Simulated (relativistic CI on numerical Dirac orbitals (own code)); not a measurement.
## Calculated levels, Pu XXXVII

These numbers are calculated, not measured: Dirac-Coulomb-Breit CI, KLI orbitals optimised for each configuration, a model potential for QED, unscaled Slater integrals (own radial code, finite nucleus).

Configurations in the expansion (outside the closed core [Ar] 3d10): 4s2 4p6 4d10 4f12, 4s2 4p6 4d10 4f11 5s, 4s2 4p6 4d9 4f13, 4s2 4p6 4d10 4f10 5s2, 4s2 4p6 4d8 4f14, 4s2 4p6 4d10 4f11 5p, 4s2 4p6 4d10 4f10 5s 5p, 4s2 4p5 4d10 4f13, 4s2 4p6 4d9 4f12 5s, 4s 4p6 4d10 4f13, 4s2 4p6 4d10 4f11 5f, 4s2 4p4 4d10 4f14, 4s2 4p6 4d8 4f13 5s, 4s2 4p6 4d10 4f11 6p, 4p6 4d10 4f14, 4s 4p6 4d9 4f14. Levels of other configurations are missing.

The lowest level is 4s2 4p6 4d10 4f12 3H_6, with 95 % of that term; Hund's rules for 4s2 4p6 4d10 4f12 give 3H with J = 6, in agreement.

```
No.         Configuration  Term  J   E (eV)    %  Landé g     jj configuration (%)
  1     4s2 4p6 4d10 4f12    3H  6    0.000   95    1.153             4f7/2^6 (97)
  2     4s2 4p6 4d10 4f12    3F  4    1.604   60    1.137            4f7/2^6 (100)
  3     4s2 4p6 4d10 4f12    1D  2    7.318   53    1.022             4f7/2^6 (96)
  4     4s2 4p6 4d10 4f12    3H  5   12.675  100    1.028    4f5/2^5 4f7/2^7 (100)
  5     4s2 4p6 4d10 4f12    3F  4   14.569   36    1.027     4f5/2^5 4f7/2^7 (99)
  6     4s2 4p6 4d10 4f12    3F  3   15.103  100    1.078    4f5/2^5 4f7/2^7 (100)
  7     4s2 4p6 4d10 4f12    3P  0   16.511   67                      4f7/2^6 (94)
  8     4s2 4p6 4d10 4f12    3P  2   20.323   57    1.140     4f5/2^5 4f7/2^7 (90)
  9     4s2 4p6 4d10 4f12    1I  6   22.143   95    1.002     4f5/2^5 4f7/2^7 (97)
 10     4s2 4p6 4d10 4f12    3P  1   23.967  100    1.496    4f5/2^5 4f7/2^7 (100)
 11     4s2 4p6 4d10 4f12    3H  4   26.936   67    0.869     4f5/2^4 4f7/2^8 (99)
 12     4s2 4p6 4d10 4f12    1D  2   32.328   47    0.987     4f5/2^4 4f7/2^8 (94)
 13     4s2 4p6 4d10 4f12    1S  0   45.028   67              4f5/2^4 4f7/2^8 (94)
 14  4s2 4p6 4d10 4f11 5s   5I°  8  213.654   84    1.224          4f7/2^5 5s (93)
 15  4s2 4p6 4d10 4f11 5s   3I°  7  215.895   57    1.121          4f7/2^5 5s (93)
 16  4s2 4p6 4d10 4f11 5s   3G°  5  218.701   44    1.241          4f7/2^5 5s (98)
 17  4s2 4p6 4d10 4f11 5s   3G°  4  219.904   24    1.042          4f7/2^5 5s (98)
 18  4s2 4p6 4d10 4f11 5s   3H°  6  220.279   51    1.207          4f7/2^5 5s (93)
 19  4s2 4p6 4d10 4f11 5s   3H°  5  221.578   27    1.050          4f7/2^5 5s (91)
 20  4s2 4p6 4d10 4f11 5s   3P°  2  221.915   39    1.441          4f7/2^5 5s (97)
 21  4s2 4p6 4d10 4f11 5s   3D°  1  222.576   40    0.914          4f7/2^5 5s (98)
 22  4s2 4p6 4d10 4f11 5s   5I°  7  226.587   69    1.155  4f5/2^5 4f7/2^6 5s (96)
 23  4s2 4p6 4d10 4f11 5s   3D°  3  226.827   58    1.297          4f7/2^5 5s (88)
 24  4s2 4p6 4d10 4f11 5s   5I°  6  227.410   54    1.043  4f5/2^5 4f7/2^6 5s (96)
 25  4s2 4p6 4d10 4f11 5s   3D°  2  227.575   32    1.018          4f7/2^5 5s (87)
 26  4s2 4p6 4d10 4f11 5s   3F°  4  229.246   40    1.275          4f7/2^5 5s (81)
 27  4s2 4p6 4d10 4f11 5s   3F°  3  230.307   27    1.037          4f7/2^5 5s (85)
 28  4s2 4p6 4d10 4f11 5s   5F°  5  230.915   36    1.133  4f5/2^5 4f7/2^6 5s (96)
 29  4s2 4p6 4d10 4f11 5s   3H°  4  231.003   31    0.955  4f5/2^5 4f7/2^6 5s (93)
 30  4s2 4p6 4d10 4f11 5s   5G°  6  231.888   43    1.190  4f5/2^5 4f7/2^6 5s (94)
```

Energies count from the lowest computed level; ° marks odd parity. Filled j subshells are mostly left out of the jj labels.

The mean weight of the leading LS term, summed over parents, in these 30 levels is 57 %, and that of the leading jj configuration (from the same eigenvectors) 94 %, so the LS labels are nominal.

At this charge energies of transitions that change n are usually good to better than 1 %, and those within a shell (Δn = 0) to a few per cent. Terms inside the open d or f shell come out too wide with unscaled integrals, by 10 to 20 % near the neutral atom and by less at high charge.

LS names give the leading component of a level, which can be under half, so a name can repeat, a term be missing and a line seem to break the LS rules.

Cost: the calculation behind this needed 2.8 s of wall time on one thread (processor not recorded).
